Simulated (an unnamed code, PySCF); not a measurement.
C4H7BrOSi (SMILES C=C[Si](O)(Br)C=C), singlet, geometry from GFN2-xTB, with bond 9-1 at 1.8 times its length. Base run: CASSCF(2,3)/STO-3G (PySCF).

Here is a job for PySCF.
```python
from pyscf import gto, scf, mcscf
import numpy

mol = gto.Mole()
mol.atom = '''
    C    -2.212305   -1.695081   -0.386175
    C    -1.163107   -1.360509   -1.120031
    Si    0.200440   -0.168945   -0.606190
    O     0.495285    0.976241   -1.717277
    Br   -0.501853    0.858080    1.260534
    C     1.842175   -0.998228   -0.246947
    C     2.963084   -0.726777   -0.894534
    H    -2.380537   -1.278193    0.594584
    H    -3.551808   -2.956382   -1.007337
    H    -1.046517   -1.812645   -2.097863
    H    -0.138742    1.643600   -1.966737
    H     1.853865   -1.740189    0.542034
    H     3.896238   -1.217796   -0.665857
    H     2.989510    0.007089   -1.682600
'''
mol.basis = 'sto-3g'
mol.charge = 0
mol.spin = 0
mol.verbose = 4
mol.build()

mf = scf.RHF(mol)
mf.kernel()
mc = mcscf.CASSCF(mf, 3, 2)
mc.fix_spin_(ss=0.0)
mc.kernel()
occ = numpy.linalg.eigvalsh(mc.fcisolver.make_rdm1(mc.ci, mc.ncas, mc.nelecas))[::-1]
ss = mc.fcisolver.spin_square(mc.ci, mc.ncas, mc.nelecas)[0]
print('natural occupations', occ.round(4), ' <S^2>', round(ss, 4))
```

Programs used: unnamed code, PySCF; a row that names a program was run with it.

Each row names what was changed in the base input (with any setting that the change needs).

```tsv
change	ΔE vs base (mEh)	natural occupations	<S^2> of the state	outcome
base	0.000	1.74 0.26 0.00	0.00	converged
correction = SC-NEVPT2	-305.7	1.74 0.26 0.00	0.00	converged
active space = 8 electrons, 6 orbitals	-	-	-	not converged
solver = newton	0.000	1.74 0.26 0.00	0.00	converged
state_average = 2 states	11.152	-	-	converged
active space = 4 electrons, 3 orbitals	-0.131	2.00 1.74 0.26	0.00	converged
orbitals = fixed (CASCI)	___	1.93 0.07 0.00	0.00	converged
active space = 4 electrons, 4 orbitals	-41.740	1.88 1.74 0.26 0.12	0.00	converged
code = unnamed	0.023	-	-	converged
active space = 10 electrons, 8 orbitals	___	___	0.00	converged
orbitals = fixed (CASCI); correction = SC-NEVPT2	___	1.93 0.07 0.00	0.00	converged
```

Problem. Fill in the missing entries.

Solution. 
- orbitals = fixed (CASCI), ΔE vs base (mEh): 59.150
- active space = 10 electrons, 8 orbitals, ΔE vs base (mEh): -91.988
- active space = 10 electrons, 8 orbitals, natural occupations: 2.00 2.00 1.88 1.88 1.73 0.27 0.12 0.12
- orbitals = fixed (CASCI); correction = SC-NEVPT2, ΔE vs base (mEh): -294.9

Active orbitals are taken around the Fermi level unless the row says otherwise; CASSCF can end in different local minima, and two programs can end on different orbitals. State-averaged rows give the lowest state.
